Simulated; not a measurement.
All-electron atom: Au in [Kr] 4d10 4f14 5s2 5p4 5d10 6s1 6d2 (not the ground configuration). Calculated with a radial shooting solver on a logarithmic mesh with Libxc functionals: scalar-relativistic Kohn-Sham, HCTH/407, spin-unpolarised, spherical densities, point nucleus.

Unscreened Slater integrals over Kohn-Sham orbitals (eV). Empty in this configuration: 6p.

\begin{tabular}{lr}
integral & value \\ \hline
F0(6d,6d) & 3.5458 \\
F2(6d,6d) & 1.8246 \\
F4(6d,6d) & 1.1847 \\
F0(6d,6s) & 4.5886 \\
G2(6d,6s) & 0.39845 \\
F0(6d,5d) & 4.6950 \\
F2(6d,5d) & 0.55754 \\
F4(6d,5d) & 0.18871 \\
G0(6d,5d) & 0.10009 \\
G2(6d,5d) & 0.12004 \\
G4(6d,5d) & 0.096011 \\
F0(6d,5p) & 4.7393 \\
F2(6d,5p) & 0.39030 \\
G1(6d,5p) & 0.17409 \\
G3(6d,5p) & 0.11894 \\
F0(6d,6p) & 4.4681 \\
F2(6d,6p) & 1.5634 \\
G1(6d,6p) & 1.3303 \\
G3(6d,6p) & 0.81977 \\
F0(6s,6s) & 10.355 \\
F0(6s,5d) & 12.233 \\
G2(6s,5d) & 2.7543 \\
F0(6s,5p) & 12.819 \\
G1(6s,5p) & 0.99208 \\
F0(6s,6p) & 8.7078 \\
G1(6s,6p) & 5.1834 \\
F0(5d,5d) & 17.392 \\
F2(5d,5d) & 9.0682 \\
F4(5d,5d) & 6.0318 \\
F0(5d,5p) & 19.661 \\
F2(5d,5p) & 9.8251 \\
G1(5d,5p) & 11.876 \\
G3(5d,5p) & 7.3751 \\
F0(5d,6p) & 9.6097 \\
F2(5d,6p) & 2.9775 \\
G1(5d,6p) & 1.2446 \\
G3(5d,6p) & 1.0231 \\
F0(5p,5p) & 23.283 \\
F2(5p,5p) & 12.565 \\
F0(5p,6p) & 9.8936 \\
F2(5p,6p) & 2.1688 \\
G0(5p,6p) & 0.36622 \\
G2(5p,6p) & 0.49421 \\
F0(6p,6p) & 7.7207 \\
F2(6p,6p) & 4.1219 \\
\end{tabular}

Derived for the open shells (J is the average intra-shell exchange parameter used in DFT+U). 5p: J = F2/5 = 2.513 eV. 6d: Racah B = F2/49 - 5 F4/441 = 0.02380 eV, C = 35 F4/441 = 0.09402 eV, C/B = 3.95, F4/F2 = 0.649, J = (F2 + F4)/14 = 0.2149 eV.

Run time: the run behind this took 0.23 s of wall time on one thread (processor not recorded).
